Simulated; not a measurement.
`C[Se][Ge]([CH3])([F])[Cl]` + `BO` → `[CH3][Ge]([OH])([F])[Cl]` + `B[Se]C`  (redistribution)

Computed with an electronic-structure code on PBE0-D4/def2-TZVP structures; ΔE is electronic, products minus reactants. CBS: MP2 limit from def2 TZ/QZ plus the TZ coupled-cluster correction, frozen cores. This one scheme is used for every species. Functionals use def2-TZVPP. B3LYP here is the variant with VWN-RPA as its local correlation; programs differ in this. HSE06 is defined as in plane-wave codes. For Ge, Se outer-core shells are correlated without core-valence functions, which leaves a few kJ/mol of doubt a bond. Scalar relativity is left out up to krypton. Each species was taken in one conformer, which may not be the lowest.

Q: Is it downhill or uphill in electronic energy at CCSD(T)/CBS, and by how much? (Best estimate.)

A: The calculation gave: Uphill: ΔE = +13.3 kcal/mol.

Q: What do these levels give: PBE0-D4, HSE06-D4, B2PLYP, B3LYP, HF/CBS(def2), CCSD/CBS(def2)? (An estimate is asked.)

A: The calculation gave: PBE0-D4 14.5, HSE06-D4 14.6, B2PLYP 13.6, B3LYP 14.1, HF/CBS(def2) 13.8, CCSD/CBS(def2) 13.4 kcal/mol.

Largest T1 diagnostic among the species: 0.014.

The D4 term adds +1.8 kcal/mol with B3LYP and +1.1 kcal/mol with PBE0; it sums over pairs of atoms, weighted by their polarisabilities, and B3LYP, whose exchange is more repulsive, gets the larger term. Leaving LDA and LC-ωPBE aside and taking each functional with its dispersion term where it has one, the values, not all of them listed here, spread over 3.8 kcal/mol, from B97M-V to BHLYP-D4.

Wall times of runs on species here (5 to 9 atoms): HSE06-D4/def2-TZVPP single point, 0.86 s on 2 threads; PBE0-D4/def2-TZVP vibrational analysis (3 runs), 13 s to 3.3 min each on 2 threads, plus one NVIDIA H100 GPU for one of the runs. The processor was AMD EPYC 7R13 (where recorded). Some hosts and some GPUs were shared with other jobs. The program was a development build.
